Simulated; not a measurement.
Input (wB97X/def2-TZVPD):

Input:
```yaml
crystal:
  periodic: [false, false, false]
  atoms:
    - {symbol: Zn, position_ang: [0.00261532, 0.30952722, 0.06880012]}
    - {symbol: O, position_ang: [1.25801366, -0.35889392, -1.22220738]}
    - {symbol: H, position_ang: [1.76755228, 0.40700812, -1.50771618]}
    - {symbol: O, position_ang: [-1.26799587, -0.82251379, 0.95961016]}
    - {symbol: H, position_ang: [-1.76615436, -0.24156291, 1.54449049]}
basis:
  gaussian:
    orbitals: def2-TZVPD
hamiltonian:
  xc: {name: wB97X}
```

End of the output:

```
WARN dft: RAYON_NUM_THREADS=1 ignored (pool sized by the plan → 1); use --threads N
Functional definition: wB97X
integrals: 0.09 GiB planned
992 factors; their error is unknown
integrals: 0.12 GiB planned
257 factors; integrals over basis functions are off by at most 2.3e-5 eV
mean field: 0.73 GiB planned
mean field evaluation 1: about -52537.8401 eV, gradient 8.0e1 eV
mean field evaluation 2: about -52521.4998 eV, gradient 1.3e2 eV
mean field evaluation 4: about -52548.2754 eV, gradient 6.4e0 eV
mean field evaluation 8: about -52548.3076 eV, gradient 4.1e-2 eV
mean field evaluation 16: about -52548.3615 eV, gradient 4.0e-5 eV
mean field -52548.36145094 eV, -1931.1166647632 hartree, gradient 3.8e-5 eV, S^2 0.000000; 0 other end points of the search recorded, 0 dependent functions left out
reference -52548.36140605 eV, -1931.1166631135 hartree; 24, 24 occupied and 125, 125 virtual orbitals, 992 factors
Total energy: -52548.36140605 eV, -1931.1166631135 hartree
```
